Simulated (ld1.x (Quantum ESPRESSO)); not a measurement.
## At TM: all-electron and pseudo phase curves

| Quantity | Value |
| --- | --- |
| Element | At (Z = 85) |
| Generator | ld1.x (Quantum ESPRESSO) 7.5 |
| Type | norm-conserving Troullier–Martins (Kleinman–Bylander form) |
| Functional | PBE |
| Relativity | scalar-relativistic |
| Frozen core | [Xe] 4f14 5d10 |
| Valence charge | 7 |
| Reference configuration | 6s1 6p6 |
| Partial waves | 6s (bound): rc 1.65 bohr; 6p (bound): rc 2.25 bohr; 6d channel at 0.35 Ry: rc 2.35 bohr |
| Local potential | all-electron potential smoothed inside 2.20 bohr (lloc = -2) |
| Core correction | a·sin(br)/r model core inside 1.45 bohr |

The phase is arctan(r·u′/u) with u = r·R(r), unwrapped; energies in Ry, scanned from -3 to 5 Ry. A pole is an energy at which the radial function vanishes at the test radius. The pseudo phase is shifted by a multiple of π to meet the all-electron one at the reference energy, and phase errors are pseudo minus all-electron; the curves can meet again beyond the range given. Levels narrower than the energy grid can be missing from the lists of poles.

```
channel  radius (bohr)  reference energy (Ry)  poles, all-electron  poles, pseudo  unbroken range about the reference energy with phases within 0.05 rad  phase error 1 Ry above the reference energy (rad)
      s           2.56                  -1.49                -0.56          -0.56                                                              below 2.5                                             -0.000
      p           2.56                  -0.54                 1.33           1.24                                                              below 2.6                                             -0.005
      d           2.56                   0.35          -2.96, 4.22           2.76                                                            -2.5 to 0.9                                             -0.161
```

Phases in the d channel:

```csv
E (Ry),all-electron,pseudo
-3.00,-1.470,-1.795
-2.76,-1.714,-1.804
-2.52,-1.760,-1.813
-2.28,-1.785,-1.824
-2.04,-1.806,-1.837
-1.80,-1.825,-1.850
-1.56,-1.845,-1.867
-1.32,-1.867,-1.886
-1.08,-1.892,-1.908
-0.84,-1.923,-1.936
-0.60,-1.960,-1.971
-0.36,-2.007,-2.015
-0.12,-2.071,-2.075
0.12,-2.158,-2.160
0.36,-2.287,-2.287
0.60,-2.487,-2.493
0.84,-2.804,-2.840
1.08,-3.248,-3.356
1.32,-3.696,-3.854
1.56,-4.017,-4.179
1.80,-4.220,-4.375
2.04,-4.351,-4.500
2.28,-4.440,-4.588
2.52,-4.505,-4.655
2.76,-4.553,-4.712
3.00,-4.592,-4.762
3.24,-4.623,-4.812
3.48,-4.650,-4.864
3.72,-4.672,-4.923
3.96,-4.693,-4.997
4.20,-4.711,-5.096
4.44,-4.728,-5.246
4.68,-4.744,-5.495
4.92,-4.759,-5.925
```

Cost: the run behind this took 1.9 s (wall time) on one thread (processor not recorded).
